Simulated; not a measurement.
Basis sets compared for trans-ReMe(PMe2Ph)(CO)4 (C₁₃H₁₄O₄PRe). Total charge 0; singlet. Geometry r2SCAN-D4/def2-SVP. The program on 2 threads of AMD EPYC 7R13 on a shared host and a share (18 GiB) of an NVIDIA H100 80GB HBM3; times are rough, and most runs start from earlier orbitals.

```xyz
33

C     3.1944   -0.8734    2.6818
C    -1.7703   -1.8063   -0.0254
C     0.1199   -1.3641   -2.1232
C    -1.1570    0.8657   -0.8578
C    -0.7495    2.0600   -0.2464
C    -1.3758    3.2711   -0.5575
C    -2.4188    3.3031   -1.4849
C    -2.8349    2.1185   -2.1022
C    -2.2091    0.9101   -1.7913
C     0.5471    0.3887    2.5031
C     2.6198   -1.9602    0.0523
C     0.7628   -2.3740    2.1130
C     2.4243    0.8137    0.4085
O     0.0611    1.0426    3.3189
O     3.3089   -2.6560   -0.5560
O     0.3902   -3.3055    2.6808
O     3.0233    1.7145    0.0099
P    -0.3346   -0.7371   -0.4534
Re    1.4802   -0.7687    1.1733
H     3.5143   -1.9145    2.8425
H     2.8967   -0.4621    3.6582
H     4.0703   -0.3067    2.3315
H    -2.5506   -1.7909   -0.8017
H    -1.4139   -2.8391    0.1094
H    -2.2004   -1.4613    0.9267
H     0.5054   -2.3902   -2.0229
H    -0.7346   -1.3643   -2.8173
H     0.9204   -0.7319   -2.5356
H     0.0655    2.0454    0.4808
H    -1.0435    4.1920   -0.0699
H    -2.9093    4.2499   -1.7286
H    -3.6514    2.1355   -2.8300
H    -2.5508   -0.0045   -2.2863
```

In the def2 sets Re takes a core potential; there is no spin–orbit coupling. Single mean-field runs in def2-TZVP are fitted with def2-universal-jkfit. The restricted singlet is unstable towards broken spin symmetry in Hartree–Fock (as tested in another run); at PBE-D4/def2-SVP, PBE-D4/def2-TZVP, PBE0-D4/def2-SVP, PBE0-D4/def2-TZVP this wasn't settled. No other spin state of charge 0 was run. Another isomer (singlet) lies 0.24 eV lower at PBE0-D4/def2-TZVP; other spin states weren't run for this one.

Binding counts from free atoms (C triplet, O triplet, P quartet, Re sextet, H doublet) in the same basis, without a counterpoise term.

```csv
level,functions,energy (Eh),HOMO (eV),LUMO (eV),binding per atom (eV),wall time
PBE-D4/def2-SVP,358,-1222.8074,-5.50,-2.03,5.12,10 s
PBE0-D4/def2-SVP,358,-1222.7907,-6.54,-1.23,4.96,12 s
```

Task: Estimate the rows for PBE-D4/def2-TZVP (with forces), PBE0-D4/def2-TZVP.

Result: 
```
                         level  functions  energy (Eh)  HOMO (eV)  LUMO (eV)  binding per atom (eV)  wall time
PBE-D4/def2-TZVP (with forces)        688   -1223.8507      -5.60      -2.17                   5.08       11 s
             PBE0-D4/def2-TZVP        688   -1223.8283      -6.57      -1.32                   4.92      7.5 s
```
